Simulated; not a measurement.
Consider the formal exchange of groups at a B–S bond: `BSC(O)O` + `C[O][GeH3]` → `B[O][GeH3]` + `CSC(O)O`.

Calculated with an electronic-structure code (gas phase, PBE0-D4/def2-TZVP geometries, no zero-point term in ΔE). CBS: MP2 limit from def2 TZ/QZ plus the TZ coupled-cluster correction, frozen cores. DFT in def2-TZVPP. B3LYP here is the variant with VWN-RPA as its local correlation; programs differ in this. For Ge outer-core shells are correlated without core-valence functions, which leaves a few kJ/mol of doubt a bond. Scalar relativity is left out up to krypton. One conformer a species, not always the lowest.

```
             level  ΔE (kJ/mol)  difference from CCSD(T)/CBS
            PBE-D4        -82.2                         16.1
         r2SCAN-D4        -87.3                         11.0
           PBE0-D4        -88.4                          9.9
          B3LYP-D4        -93.3                          5.0
           ωB97X-V        -96.7                          1.6
           ωB97M-V        -99.0                         -0.7
            B2PLYP        -96.8                          1.5
               PBE        -81.9                         16.4
            r2SCAN        -87.2                         11.1
              PBE0        -88.3                         10.0
             B3LYP        -93.0                          5.3
     HF/def2-TZVPP       -105.4                         -7.1
    MP2/def2-TZVPP       -101.2                         -2.9
SCS-MP2/def2-TZVPP       -101.8                         -3.5
   CCSD/def2-TZVPP        -99.4                         -1.1
CCSD(T)/def2-TZVPP        -96.8                          1.5
     HF/def2-QZVPP       -106.7                         -8.4
    MP2/def2-QZVPP       -102.5                         -4.2
SCS-MP2/def2-QZVPP       -103.2                         -4.9
      HF/CBS(def2)       -106.9                         -8.6
     MP2/CBS(def2)       -102.7                         -4.4
    CCSD/CBS(def2)       -101.0                         -2.7
       CCSD(T)/CBS        -98.3                            0
```

Largest T1 diagnostic among the species: 0.014.

From PBE to PBE0 (25 % exact exchange), in def2-TZVPP and without D4, ΔE moves by −6.3 kJ/mol. In def2-TZVPP, CCSD(T) changes the Hartree–Fock value by +8.6 kJ/mol (the triples alone add +2.7 kJ/mol) and MP2 changes it by +4.3 kJ/mol.

CCSD(T)/CBS has its own doubt, a few kJ/mol and more with outer-core shells, so smaller differences from it don't rank the levels.

Wall times of runs on species here (8 to 11 atoms): PBE-D4/def2-TZVPP single point (4 runs), 1.5 to 2.6 s each; B3LYP-D4/def2-TZVPP single point (4 runs), 2.2 to 4.2 s each; wB97X-V/def2-TZVPP single point (4 runs), 4.2 to 8 s each; wB97M-V/def2-TZVPP single point (4 runs), 6.5 to 11 s each; PBE0-D4/def2-TZVP relaxation (4 runs), 9.5 to 33 s each; CCSD(T)/def2-TZVPP single point (4 runs), 28 s to 2.9 min each. They ran on 2 to 4 threads of Arm Neoverse V1 (where recorded). Some hosts were shared, so the times are rough. The program was a development build.
